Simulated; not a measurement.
Results of a calculation; reference values are marked as such.
Problem. Es90+, 9 electrons, occupied as [He] 2s2 2p5. Level of theory: Dirac Kohn-Sham, BLYP, spin-unpolarised, spherical densities, finite nucleus; open shells fill j = l - 1/2 first; Fermi nuclear charge, rms radius 5.85 fm (estimated from 0.836 A^(1/3) + 0.57 fm) (a radial shooting solver on a logarithmic mesh with Libxc functionals). Some entries of the table are withheld. Estimate them.

| orbital | occ. | eigenvalue (hartree) | <1/r> (bohr^-1) |
|---|---|---|---|
| 1s1/2 | 2 | (1) | (2) |
| 2s1/2 | 2 | -1338.025 | 36.87 |
| 2p1/2 | 2 | (3) | (4) |
| 2p3/2 | 3 | (5) | (6) |

Solution. 
(1) 1s1/2 eigenvalue (hartree): -5481.497
(2) 1s1/2 <1/r> (bohr^-1): 140.7
(3) 2p1/2 eigenvalue (hartree): -1314.742
(4) 2p1/2 <1/r> (bohr^-1): 36.85
(5) 2p3/2 eigenvalue (hartree): -1102.213
(6) 2p3/2 <1/r> (bohr^-1): 25.33

The calculation behind this took 0.03 s of wall time on one thread (processor not recorded).
